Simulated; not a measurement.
The same group exchange along the group B, Ga, In.

Calculated with an electronic-structure code (gas phase, PBE0-D4/def2-TZVP geometries, no zero-point term in ΔE). CCSD(T)/CBS adds triple-zeta CCSD(T) − MP2 to the extrapolated MP2 energy (def2 sets, frozen cores). This one scheme is used for every species. Functionals use def2-TZVPP. Elements past krypton have def2 core potentials. For Ga, In outer-core shells are correlated without core-valence functions, which leaves a few kJ/mol of doubt a bond. Scalar relativity is left out up to krypton. Each species was taken in one conformer, which may not be the lowest. Close contacts that the SMILES don't draw, and that count in the energies: Ga···O 2.21 Å in `OC[CH2][GaH2]`; In···O 2.48 Å in `OC[CH2][InH2]`.

```json
{"reaction": "`BCCO` + `CCCCCC` → `CCCCCCCCO` + BH₃", "CCSD(T)/CBS(def2) (eV)": "?"}
{"reaction": "`OC[CH2][GaH2]` + `CCCCCC` → `CCCCCCCCO` + `[GaH3]`", "CCSD(T)/CBS(def2) (eV)": "0.61"}
{"reaction": "`OC[CH2][InH2]` + `CCCCCC` → `CCCCCCCCO` + `[InH3]`", "CCSD(T)/CBS(def2) (eV)": "0.49"}
```

Fill in the missing values. (Estimate.)

Computed: `BCCO` + `CCCCCC` → `CCCCCCCCO` + BH₃: +0.46 eV.

Largest T1 diagnostic: 0.014, for `[InH3]`.

Wall-clock times of runs on species here: PBE0-D4/def2-TZVP vibrational analysis (6 runs), 3.5 s to 2.3 min each. They ran on 2 to 4 threads of various Arm Neoverse and Intel Xeon processors (where recorded). Some shared hosts; development build.
